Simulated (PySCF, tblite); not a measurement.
Species: C₂H₁₂SSi₄.
Atom-mapped SMILES: `[CH3:1][C@H:2]1[SiH2:3][Si@@H:4]([S:5][SiH3:6])[SiH2:7]1` (hydrogens: H8, H9, H10 on C1; H11 on C2; H12, H13 on Si3; H14 on Si4; H15, H16, H17 on Si6; H18, H19 on Si7)

Structure used (GFN2-xTB), in Å, numbered top down from 1:
```
atom  x, y, z in Å
C1    -0.948   -1.566    1.071
C2    -1.000   -1.283   -0.429
Si3   -1.661    0.497   -0.851
Si4    0.367    0.851   -1.981
S5     1.718    2.420   -1.277
Si6    1.780    2.193    0.838
Si7    0.746   -1.358   -1.284
H8    -1.940   -1.497    1.517
H9    -0.562   -2.565    1.267
H10   -0.302   -0.851    1.579
H11   -1.658   -2.038   -0.869
H12   -2.883    0.435   -1.662
H13   -2.033    1.223    0.371
H14    0.402    1.220   -3.399
H15    0.483    2.575    1.387
H16    2.061    0.795    1.145
H17    2.846    3.085    1.255
H18    1.789   -1.730   -0.319
H19    0.786   -2.397   -2.320
```

Computed, not measured: PBE0/pcSseg-1 in PySCF (dipole) on a GFN2-xTB geometry, gas phase.

Masses are those of the commonest isotopes; rigid-rotor values at the optimised geometry. The values belong to one conformer with, in the numbering `[CH3:1][C@H:2]1[SiH2:3][Si@@H:4]([S:5][SiH3:6])[SiH2:7]1`, Si3–Si4–S5–Si6 45°.

Q: Give the principal moments of inertia and the rotational constants in cm⁻¹.

A: Ia = 368.37, Ib = 749.16, Ic = 799.62 u·Å²; 505379 MHz·u·Å²/I gives 1372, 674.6 and 632.0 MHz, that is A = 0.04576, B = 0.02250, C = 0.02108 cm⁻¹.

Q: What kind of rotor is it?

A: An asymmetric top; Ray's κ = -0.885.

Q: Is it planar, by Δ = Ic − Ia − Ib?

A: Not planar: Δ = Ic − Ia − Ib = -317.91 u·Å². For a rigid frame Δ = −2 Σ m c², so Σ m c² = 158.96 u·Å² lies off the ab plane: 27.51 from hydrogen and 131.44 from heavier atoms. The atom farthest from that plane is 2.51 Å away.

Q: Give the other two planar moments, Paa and Pbb, and the rms extents of the mass along the axes.

A: Paa = Σ m a² = (Ib + Ic − Ia)/2 = 590.21 and Pbb = Σ m b² = (Ia + Ic − Ib)/2 = 209.41 u·Å². With the mass M = 179.97 u, the rms extents √(P/M) along a, b and c are 1.81, 1.08, 0.94 Å.

Q: Where do the levels up to J = 2 lie, in MHz?

A: Above 0(0,0):
J = 1: 1(0,1) 1307, 1(1,1) 2004, 1(1,0) 2047
J = 2: 2(0,2) 3918, 2(1,2) 4575, 2(1,1) 4702, 2(2,1) 6794, 2(2,0) 6796
The levels of one J sum to (2J + 1)J(J + 1)(A + B + C)/3.

Q: Predict some low-J microwave lines.

A: The dipole components are |μa| = 1.64 D, |μb| = 1.18 D, |μc| = 0.02 D. Intensities carry the squares of the components, which stand as 1.00 : 0.52 : 0.00 (a : b : c). Some lines, for components of 0.1 D or more:

| type | branch | J(Ka,Kc) | MHz | lower level (cm⁻¹) |
| --- | --- | --- | --- | --- |
| b | Q | 2(1,1) ← 2(0,2) | 784 | 0.131 |
| b | Q | 3(1,2) ← 3(0,3) | 855 | 0.261 |
| b | R | 4(2,2) ← 3(3,1) | 1659 | 0.477 |
| b | Q | 2(2,0) ← 2(1,1) | 2094 | 0.157 |
| a | R | 2(1,2) ← 1(1,1) | 2571 | 0.067 |
| b | Q | 3(3,1) ← 3(2,2) | 3594 | 0.357 |
| b | R | 2(2,0) ← 1(1,1) | 4792 | 0.067 |
| b | Q | 4(4,0) ← 4(3,1) | 5027 | 0.652 |
| a | R | 4(1,3) ← 3(1,2) | 5308 | 0.290 |
| b | R | 4(1,4) ← 3(0,3) | 5737 | 0.261 |
| b | R | 4(3,2) ← 3(2,1) | 8815 | 0.358 |
| b | R | 4(4,0) ← 3(3,1) | 10257 | 0.477 |

Its lowest GFN2-xTB frequency is 15i cm⁻¹, too small to tell a flat minimum from a shallow saddle. No vibrational averaging or centrifugal distortion is included, and the geometry carries the error of its method. A rigid rotor knows nothing of internal rotation, which can split or shift real lines.

The run took 79 s wall on one thread of an Arm Neoverse N1 (shared host), and the process peaked at 1.1 GiB of memory. This is the PBE0/pcSseg-1 job that gave the dipole, with the shieldings it also computed.
